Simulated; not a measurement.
C₂H₈Al₂ (`C[CH2][AlH][AlH2]`). The species carries charge 0 and has multiplicity 1.

```xyz
12

C    -0.884   -0.314    1.414
C    -0.150    0.959    1.001
Al    0.767    0.928   -0.741
Al    0.743   -1.175   -2.266
H    -1.666   -0.579    0.695
H    -1.367   -0.220    2.391
H    -0.205   -1.170    1.474
H    -0.840    1.814    0.988
H     0.602    1.231    1.756
H     1.533    2.264   -1.177
H     1.859   -2.315   -2.171
H    -0.391   -1.424   -3.363
```

Q: List the harmonic frequencies (cm⁻¹, unscaled) at PBE0-D4/def2-TZVP. (An estimate is asked.)

A: The calculation gave: 55, 65, 94, 202, 249, 280, 328, 405, 505, 552, 572, 654, 785, 914, 960, 1042, 1211, 1248, 1405, 1428, 1489, 1501, 1857, 1875, 1879, 3012, 3029, 3045, 3091, 3097.

Q: Is this a minimum?

A: Yes, all 30 modes are real.

Q: Give the ideal-gas thermochemistry at 298.15 K and 1 bar (rigid rotor, harmonic oscillator; point group Cs, symmetry number 1).

A: Zero-point energy 220.3 kJ/mol; H(298) − E = 244.7 kJ/mol; entropy 373.6 J/(mol·K), of which translation 164.4, rotation 113.6, vibration 95.6; G(298) − E = 133.3 kJ/mol. Modes under 100 cm⁻¹ are hindered rotations or soft bends, so the harmonic entropy is rough.

Wall times of runs on this molecule (12 atoms): PBE0-D4/def2-TZVP relaxation, 49 s; PBE0-D4/def2-TZVP vibrational analysis, 4.2 min. They ran on 2 threads of Arm Neoverse V1. The hosts were shared, so the times are rough. The program was a development build.
